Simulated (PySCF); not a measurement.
# The first ionisation energy along the 6p block

Calculated with PySCF 2.14 from differences of total energies of unrestricted determinants, without spin-orbit coupling. Values in eV. The last column holds reference values (NIST; (s) semi-empirical, (t) theoretical, else measured). Unmarked ones compare directly (S terms, centres of terms, or small fine structure); those marked * lie between the lowest fine-structure levels and include a spin-orbit shift.

| element | configurations | LDA | r2SCAN | MP2 (valence and next inner shell) | SCS-MP2 (valence and next inner shell) | CCSD (valence) | CCSD(T) (valence) | reference |
| --- | --- | --- | --- | --- | --- | --- | --- | --- |
| Tl (aug-cc-pwCVTZ-DK3, spin-free X2C) | [Xe] 4f14 5d10 6s2 6p1 → [Xe] 4f14 5d10 6s2 | 5.574 | 5.495 | 5.309 | 5.220 | 5.221 | 5.236 | 5.464 |
| Pb (aug-cc-pwCVTZ-DK3, spin-free X2C) | [Xe] 4f14 5d10 6s2 6p2 → [Xe] 4f14 5d10 6s2 6p1 | 7.175 | 7.106 | 7.013 | 6.879 | 6.878 | 6.898 | 7.417 * |
| Bi (aug-cc-pwCVTZ-DK3, spin-free X2C) | [Xe] 4f14 5d10 6s2 6p3 → [Xe] 4f14 5d10 6s2 6p2 | 8.764 | 8.764 | 8.754 | 8.570 | 8.577 | 8.602 | 7.286 * |
| Po (aug-cc-pwCVTZ-DK3, spin-free X2C) | [Xe] 4f14 5d10 6s2 6p4 → [Xe] 4f14 5d10 6s2 6p3 | 8.633 | 8.269 | 8.098 | 8.097 | 8.053 | 8.087 | 8.418 * |
| At (aug-cc-pwCVTZ-DK3, spin-free X2C) | [Xe] 4f14 5d10 6s2 6p5 → [Xe] 4f14 5d10 6s2 6p4 | 10.272 | 9.927 | 9.894 | 9.837 | 9.739 | 9.781 | 9.318 * |
| Rn (aug-cc-pwCVTZ-DK3, spin-free X2C) | [Rn] → [Xe] 4f14 5d10 6s2 6p5 | 11.921 | 11.656 | 11.731 | 11.610 | 11.463 | 11.509 | 10.748 * |

For Pb, Bi, Po, At a determinant mixes LS terms or the coupling is close to jj, so these rows are model values.

"Valence" correlates the outer s and p shells and, in groups 3 to 12 and the f block, the outer d or f shell, open or full, or the next shell where the ion has no valence electron left; the wider scheme adds the next inner shell.
